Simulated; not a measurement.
Task: These are the eigenvalues of the occupied orbitals of an atom or ion with whole-number occupations (eV). Calculated with a radial shooting solver on a logarithmic mesh with Libxc functionals: scalar-relativistic Kohn-Sham, PBE, spin-unpolarised, spherical densities, finite nucleus; Fermi nuclear charge, rms radius of each element as measured or else 0.836 A^(1/3) + 0.57 fm.

| orbital | eigenvalue |
|---|---|
| 1s | -109917.6 |
| 2s | -20391.39 |
| 2p | -17078.46 |
| 3s | -5116.830 |
| 3p | -4191.221 |
| 3d | -3357.886 |
| 4s | -1292.132 |
| 4p | -989.3010 |
| 4d | -674.2853 |
| 4f | -337.0286 |
| 5s | -290.4286 |
| 5p | -198.1355 |
| 5d | -98.4531 |
| 6s | -53.2650 |
| 6p | -30.6173 |
| 7s | -10.0839 |
| 6d | -9.5289 |

Which element is it, and in what charge state? The configuration may be excited.

Result: Z = 90, thorium, charge +1: Th+ in [Rn] 6d1 7s2. The list shows which subshells hold electrons but not how many an open one holds; the 1s level, -4039.4 hartree, gives Z - s = 89.9 by -(Z - s)^2/2, which with screening and relativity narrows Z to a few neighbours, and the depths of the outer levels then fix element, charge and occupations together.

The run behind this took 0.23 s of wall time on one thread (processor not recorded).
